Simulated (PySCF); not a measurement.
**Bonding in `F[C@@H]1C[C@]12CO[C@H]2F`**

Species: C5H6F2O.
Numbering: `[F:1][C@@H:2]1[CH2:3][C@:4]12[CH2:5][O:6][C@H:7]2[F:8]` (hydrogens: H9 on C2; H10, H11 on C3; H12, H13 on C5; H14 on C7)

Structure used (GFN2-xTB), in Å, numbered top down from 1:
```
atom  x, y, z in Å
F1     2.1690   -0.9451   -0.6101
C2     1.4521    0.1755   -0.3221
C3     0.9654    0.3646    1.0798
C4     0.0037    0.0034   -0.0105
C5    -0.8733   -1.2282   -0.1498
O6    -1.9304   -0.4045   -0.6748
C7    -1.1917    0.7719   -0.5342
F8    -1.7407    1.6213    0.3912
H9     1.8016    1.0102   -0.9180
H10    1.2027   -0.4055    1.7979
H11    0.9361    1.3652    1.4819
H12   -0.5394   -1.9695   -0.8788
H13   -1.1610   -1.7145    0.7853
H14   -1.0949    1.3548   -1.4601
```

Bond orders from the PBE0/pcSseg-1 density (PySCF). Isolated species at its GFN2-xTB geometry, gas phase.

Task: Where do the orders between heavy atoms depart from those drawn in the SMILES?

Result: The largest departure is 0.135, at C4–C2 (drawn single, 0.865). Drawn single, order below 0.88: C4–C2 (0.865).

Task: Set the Mayer orders of the bonds beside their lengths.

Result: 
```csv
bond,drawn as,length (Å),Mayer order
F1–C2,single,1.361,0.921
C2–C3,single,1.496,0.981
C3–C4,single,1.498,0.884
C4–C5,single,1.518,1.007
C5–O6,single,1.439,0.904
O6–C7,single,1.396,1.007
C7–F8,single,1.371,0.934
C4–C2,single,1.492,0.865
C7–C4,single,1.515,0.978
C2–H9,single,1.083,0.962
C3–H10,single,1.079,0.943
C3–H11,single,1.079,0.941
C5–H12,single,1.092,0.947
C5–H13,single,1.093,0.946
C7–H14,single,1.098,0.958
```

Bonds between the same two heavy elements. C–F: all 2 within 0.02 of one another (0.921 to 0.934). C–C: lowest C4–C2 (0.865, 1.492 Å), highest C4–C5 (1.007, 1.518 Å); in 7 of the 10 pairs the longer bond (by over 0.003 Å) has the higher order (by 0.02 or more). C–O: lowest C5–O6 (0.904, 1.439 Å), highest O6–C7 (1.007, 1.396 Å).

Task: Sum the orders of all bonds at each heavy atom with more than one neighbour and set the sums beside the valence in the SMILES.

Result: C2 3.729 (drawn 4), C3 3.749 (drawn 4), C4 3.734 (drawn 4), C5 3.804 (drawn 4), O6 1.911 (drawn 2), C7 3.877 (drawn 4). Orders between atoms that aren't bonded are not in these sums.

The Mayer order sums products of elements of PS (density times overlap matrix) between the two atoms' basis functions, so it depends on the basis set.

Run time: the PBE0/pcSseg-1 NMR shielding run behind this (14 atoms in its input) took 49 s of wall time on one thread (processor not recorded).
